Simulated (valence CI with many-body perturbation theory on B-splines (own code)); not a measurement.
**E1 line list for Rn⁸¹⁺**

Method: valence CI with perturbative core correlation (CI+MBPT): three valence electrons over a frozen Dirac-Fock core [He], a basis of 11 s, 11 p, 10 d, 8 f, 5 g, 2 h functions for each j, with the one-electron correlation potential Σ1, the two-electron term Σ2, the three-electron term Σ3, Breit, model QED; selected CI, second order for the rest, scaled by the run's own slope (own B-spline code, finite nucleus).

The last digits are not significant, and no measured levels were compared; by estimate large intervals hold to a few tenths of a per cent, small ones and those within an open d or f shell to about a per cent.

Lines 1 to 50 of 567 in falling wavelength, among levels below 23665 eV, chosen from the strongest by gf and those to the six lowest levels. Wavelengths and rates use the calculated energies. Electric multipoles are in the length gauge, E1 and E2 with the static RPA response of the core. Weak lines are less certain than strong ones. Lines between different terms over intervals too small for the method are left out, as are lines whose strength nearly cancels. The highest levels of a list are the least certain.

Levels are named by their leading jj configuration (3d3/2^4 stands for four electrons in 3d with j = 3/2), which in mixed levels can hold well under half, so a name can repeat and another be missing. Letters in brackets count levels of one name in rising energy.

| λ vac (nm) | Upper | Lower | A (s⁻¹) | log gf | Branch % |
| --- | --- | --- | --- | --- | --- |
| 51.93 | (2s 2p1/2 5g7/2) J=9/2 | (2s 2p1/2 5f5/2) J=7/2 | 4.61e+08 | -0.73 | 0.0 |
| 44.43 | (2s 2p1/2 5f7/2) J=5/2 | (2s 2p1/2 5d5/2) J=3/2 | 1.16e+09 | -0.69 | 0.0 |
| 44.22 | (2s 2p1/2 5f7/2) J=7/2 [b] | (2s 2p1/2 5d5/2) J=5/2 [b] | 1.22e+09 | -0.54 | 0.0 |
| 43.89 | (2s 2p1/2 5f7/2) J=7/2 [a] | (2s 2p1/2 5d5/2) J=5/2 [a] | 1.33e+09 | -0.51 | 0.0 |
| 43.26 | (2s 2p1/2 5f7/2) J=9/2 | (2s 2p1/2 5d5/2) J=7/2 | 1.41e+09 | -0.40 | 0.0 |
| 41.59 | (2s^2 5f7/2) J=7/2 | (2s^2 5d5/2) J=5/2 | 1.59e+09 | -0.48 | 0.0 |
| 23.03 | (2s 2p1/2 5f5/2) J=3/2 | (2s 2p1/2 5d3/2) J=1/2 | 6.52e+09 | -0.68 | 0.0 |
| 22.78 | (2s 2p1/2 5f5/2) J=5/2 [b] | (2s 2p1/2 5d3/2) J=3/2 [b] | 7.47e+09 | -0.46 | 0.0 |
| 22.26 | (2s 2p1/2 5f5/2) J=5/2 [a] | (2s 2p1/2 5d3/2) J=3/2 [a] | 9.59e+09 | -0.37 | 0.0 |
| 22.21 | (2s^2 5f5/2) J=5/2 | (2s^2 5d3/2) J=3/2 | 9.68e+09 | -0.37 | 0.0 |
| 21.93 | (2s 2p1/2 5f5/2) J=7/2 | (2s 2p1/2 5d3/2) J=5/2 | 9.90e+09 | -0.24 | 0.0 |
| 21.81 | (2s 2p1/2 4f7/2) J=9/2 | (2s 2p1/2 4d5/2) J=7/2 | 3.08e+09 | -0.66 | 0.0 |
| 20.35 | (2s 2p1/2 5d5/2) J=7/2 | (2s 2p1/2 5p3/2) J=5/2 | 1.63e+10 | -0.09 | 0.0 |
| 20.13 | (2s 2p1/2 5d5/2) J=5/2 [a] | (2s 2p1/2 5p3/2) J=3/2 [a] | 1.67e+10 | -0.22 | 0.0 |
| 20.08 | (2s 2p1/2 5d5/2) J=5/2 [b] | (2s 2p1/2 5p3/2) J=3/2 [b] | 1.44e+10 | -0.28 | 0.0 |
| 19.92 | (2s^2 5d5/2) J=5/2 | (2s^2 5p3/2) J=3/2 | 1.73e+10 | -0.21 | 0.0 |
| 19.82 | (2s 2p1/2 5d5/2) J=3/2 | (2s 2p1/2 5p3/2) J=1/2 | 1.34e+10 | -0.50 | 0.0 |
| 11.82 | (2s 2p1/2 4f5/2) J=5/2 [b] | (2s 2p1/2 4d3/2) J=3/2 [b] | 1.47e+10 | -0.73 | 0.0 |
| 11.68 | (2p1/2^2 4f5/2) J=5/2 | (2p1/2^2 4d3/2) J=3/2 | 1.88e+10 | -0.64 | 0.0 |
| 11.42 | (2s 2p1/2 4f5/2) J=5/2 [a] | (2s 2p1/2 4d3/2) J=3/2 [a] | 1.96e+10 | -0.64 | 0.0 |
| 11.41 | (2s^2 4f5/2) J=5/2 | (2s^2 4d3/2) J=3/2 | 1.98e+10 | -0.63 | 0.0 |
| 11.25 | (2s 2p1/2 4f5/2) J=7/2 | (2s 2p1/2 4d3/2) J=5/2 | 2.08e+10 | -0.50 | 0.0 |
| 10.56 | (2s 2p1/2 4d5/2) J=3/2 | (2s 2p1/2 4p3/2) J=1/2 | 2.77e+10 | -0.73 | 0.0 |
| 10.43 | (2s 2p1/2 4d5/2) J=7/2 | (2s 2p1/2 4p3/2) J=5/2 | 4.42e+10 | -0.24 | 0.0 |
| 10.36 | (2p1/2^2 4d5/2) J=5/2 | (2p1/2^2 4p3/2) J=3/2 | 4.57e+10 | -0.35 | 0.0 |
| 10.27 | (2s 2p1/2 4d5/2) J=5/2 [a] | (2s 2p1/2 4p3/2) J=3/2 [a] | 4.60e+10 | -0.36 | 0.0 |
| 10.25 | (2s^2 4d5/2) J=5/2 | (2s^2 4p3/2) J=3/2 | 4.54e+10 | -0.37 | 0.0 |
| 10.18 | (2s 2p1/2 4d5/2) J=5/2 [b] | (2s 2p1/2 4p3/2) J=3/2 [b] | 4.04e+10 | -0.42 | 0.0 |
| 6.442 | (2s 2p1/2 5d3/2) J=3/2 [b] | (2s 2p1/2 5p1/2) J=1/2 [b] | 2.29e+11 | -0.24 | 0.0 |
| 6.412 | (2s 2p1/2 5d3/2) J=1/2 | (2s 2p1/2 5p1/2) J=1/2 [b] | 3.68e+11 | -0.34 | 0.0 |
| 6.328 | (2s 2p1/2 5d3/2) J=3/2 [a] | (2s 2p1/2 5p1/2) J=1/2 [a] | 4.35e+11 | 0.02 | 0.1 |
| 6.326 | (2s^2 5d3/2) J=3/2 | (2s^2 5p1/2) J=1/2 | 4.33e+11 | 0.02 | 0.1 |
| 6.319 | (2s 2p1/2 5d3/2) J=5/2 | (2s 2p1/2 5p1/2) J=3/2 | 4.35e+11 | 0.19 | 0.1 |
| 6.232 | (2s 2p1/2 5d3/2) J=3/2 [b] | (2s 2p1/2 5p1/2) J=3/2 | 2.03e+11 | -0.33 | 0.0 |
| 6.148 | (2s 2p1/2 5p3/2) J=1/2 | (2s 2p1/2 5s) J=1/2 [b] | 4.53e+11 | -0.29 | 0.1 |
| 6.139 | (2s 2p1/2 5p3/2) J=3/2 [b] | (2s 2p1/2 5s) J=1/2 [b] | 2.91e+11 | -0.18 | 0.1 |
| 6.051 | (2s 2p1/2 5p3/2) J=3/2 [a] | (2s 2p1/2 5s) J=1/2 [a] | 5.41e+11 | 0.07 | 0.3 |
| 6.050 | (2s^2 5p3/2) J=3/2 | (2s^2 5s) J=1/2 | 5.33e+11 | 0.07 | 0.5 |
| 6.030 | (2s 2p1/2 5p3/2) J=5/2 | (2s 2p1/2 5s) J=3/2 | 5.53e+11 | 0.26 | 0.6 |
| 6.017 | (2s 2p1/2 5p3/2) J=3/2 [b] | (2s 2p1/2 5s) J=3/2 | 2.37e+11 | -0.29 | 0.1 |
| 4.393 | (2p1/2^2 3d5/2) J=5/2 | (2p1/2^2 3p3/2) J=3/2 | 1.51e+11 | -0.58 | 0.0 |
| 4.383 | (2s 2p3/2 3d5/2) J=7/2 [a] | (2s 2p3/2 3p3/2) J=5/2 [a] | 9.99e+10 | -0.64 | 0.0 |
| 4.358 | (2s 2p3/2 3d5/2) J=9/2 | (2s 2p3/2 3p3/2) J=7/2 | 1.38e+11 | -0.41 | 17.8 |
| 4.346 | (2p1/2 2p3/2 3d5/2) J=7/2 [a] | (2p1/2 2p3/2 3p3/2) J=5/2 [a] | 1.40e+11 | -0.50 | 0.1 |
| 4.319 | (2s 2p1/2 3d5/2) J=5/2 [a] | (2s 2p1/2 3p3/2) J=3/2 [a] | 1.40e+11 | -0.63 | 0.0 |
| 4.314 | (2p3/2^2 3d5/2) J=7/2 | (2p3/2^2 3p3/2) J=5/2 | 1.13e+11 | -0.60 | 0.1 |
| 4.304 | (2p3/2^2 3d5/2) J=9/2 | (2p3/2^2 3p3/2) J=7/2 | 1.47e+11 | -0.39 | 0.1 |
| 4.301 | (2p3/2^2 3d5/2) J=5/2 [b] | (2p3/2^2 3p3/2) J=3/2 [b] | 1.37e+11 | -0.64 | 0.0 |
| 4.282 | (2p1/2 2p3/2 3d5/2) J=9/2 | (2p1/2 2p3/2 3p3/2) J=7/2 | 1.13e+11 | -0.51 | 0.2 |
| 4.265 | (2s 2p1/2 3d5/2) J=7/2 | (2s 2p1/2 3p3/2) J=5/2 | 8.99e+10 | -0.71 | 0.0 |

(1) How does gf follow from A for the line at 10.56 nm?

## Answers

(1) gf = 1.4992 × (2J+1)_upper × A / σ², with σ = 946988 cm⁻¹ and 2J+1 = 4: gf = 0.185.

Timing: the run behind this needed 95 s of wall time on one thread of Arm Neoverse V1. The host was shared, so the time is rough.
